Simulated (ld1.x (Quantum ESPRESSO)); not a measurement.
**Transferability test, ultrasoft potential for Cm**

curium (Cm), ultrasoft, made with ld1.x (Quantum ESPRESSO) 7.5 (PBEsol, scalar-relativistic). Core [Rn], reference 5f7 6d1 7s1 7p0 (charge +1). Waves: 7s (bound): rcut 2.55, rcutus 3.45 bohr; 7s channel at -0.15 Ry: rcut 2.55, rcutus 3.45 bohr; 7p (bound, empty): rcut 1.40, rcutus 1.65 bohr; 7p channel at 1.6 Ry: rcut 1.40, rcutus 1.65 bohr; 6d (bound): rcut 2.50, rcutus 3.35 bohr; 6d channel at 0.55 Ry: rcut 2.50, rcutus 3.35 bohr; 5f (bound): rcut 1.10, rcutus 1.25 bohr; 5f channel at -0.35 Ry: rcut 1.10, rcutus 1.25 bohr. Local part: all-electron potential smoothed inside 1.15 bohr (lloc = -2). Core correction: Bessel-smoothed model core, default radius (core density twice the valence density). Augmentation charge: built from norm-conserving waves at rcut, not smoothed further.

Energies are relative to the spin-unpolarised reference configuration 5f7 6d1 7s1 7p0; without spin polarisation the order of configurations can differ from experiment. Not all tests gave a result: test run stopped at test 5 of 7 (negative rho), 1 before it not solved. Left out of the table: 5f7 6d1 7s2 7p0 (pseudo-atom not self-consistent, printed error -85.6 eV).

Its overlap operator is not positive definite in a basis up to 400 Ry (lowest eigenvalue s -0.32, d -0.69), so the file is unfit for use: the generalised eigenproblem breaks down once the basis is large enough, and its test numbers describe a broken file.

```
valence configuration  charge  ΔE all-electron (eV)  error AE − PS (meV)
      5f7 6d1 7s0 7p0      +2                12.806                  -22
      5f7 6d0 7s0 7p0      +3                31.511                 -241
      5f6 6d2 7s1 7p0      +1                 6.811                 -107
```

Levels in the configuration 5f7 6d1 7s0 7p0:

```csv
level,all-electron (eV),pseudo (eV)
5f,-20.673,-20.668
6d,-14.501,-14.552
```

Note: ghost state, extra bound levels that the all-electron valence spectrum of the same l lacks: p at -32.5 eV (s, d not tested). A true bound ghost makes a file unfit for plane-wave use. The 7p radius (1.40 bohr) lies inside the outermost node of the all-electron wave (2.03 bohr), which a nodeless pseudo-wave cannot match soundly.

The run behind this needed 3.3 s of wall time on one thread (processor not recorded).
